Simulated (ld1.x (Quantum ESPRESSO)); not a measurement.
## Configuration tests for Ra (ultrasoft)

radium (Ra), ultrasoft, made with ld1.x (Quantum ESPRESSO) 7.5 (BP86, scalar-relativistic). Core [Xe] 4f14 5d10, reference 6s2 6p6 6d0.5 7s1.5 7p0. Waves: 6s (bound): rcut 2.10, rcutus 2.40 bohr; 7s (bound): rcut 2.10, rcutus 2.40 bohr; 6p (bound): rcut 3.05, rcutus 4.10 bohr; 7p (bound, empty): rcut 3.05, rcutus 4.10 bohr; 6d (bound): rcut 3.40, rcutus 4.30 bohr; 6d channel at 1.1 Ry: rcut 3.40, rcutus 4.30 bohr. Local part: all-electron potential smoothed inside 2.45 bohr (lloc = -1). Core correction: a·sin(br)/r model core, default radius (core density twice the valence density). Augmentation charge: built from norm-conserving waves at rcut, not smoothed further.

Energies are relative to the spin-unpolarised reference configuration 6s2 6p6 6d0.5 7s1.5 7p0; without spin polarisation the order of configurations can differ from experiment. Not all tests gave a result: test run stopped at test 5 of 7 (negative rho).

Its overlap operator is not positive definite in a basis up to 400 Ry (lowest eigenvalue p -0.53), so the file is unfit for use: the generalised eigenproblem breaks down once the basis is large enough, and its test numbers describe a broken file.

```csv
valence configuration,charge,ΔE all-electron (eV),error AE − PS (meV)
6s2 6p6 6d0 7s2 7p0,0,-0.996,-394
6s2 6p6 6d0 7s1 7p0,+1,4.619,+55
6s2 6p6 6d0 7s0 7p0,+2,14.824,+990
6s2 6p6 6d0 7s0 7p1,+1,7.718,+574
```

Levels in the configuration 6s2 6p6 6d0 7s0 7p1:

```
level  all-electron (eV)  pseudo (eV)
   6s            -42.099      -42.467
   6p            -23.558      -23.802
   7p             -5.469       -5.071
```

A Bessel basis up to 400 Ry misses an occupied level by 0.28 Ry, so cutoffs and ghosts were not judged.  The potential misses its own reference levels by up to 1.0 eV.

The calculation behind this needed 3 s of wall time on one thread (processor not recorded).
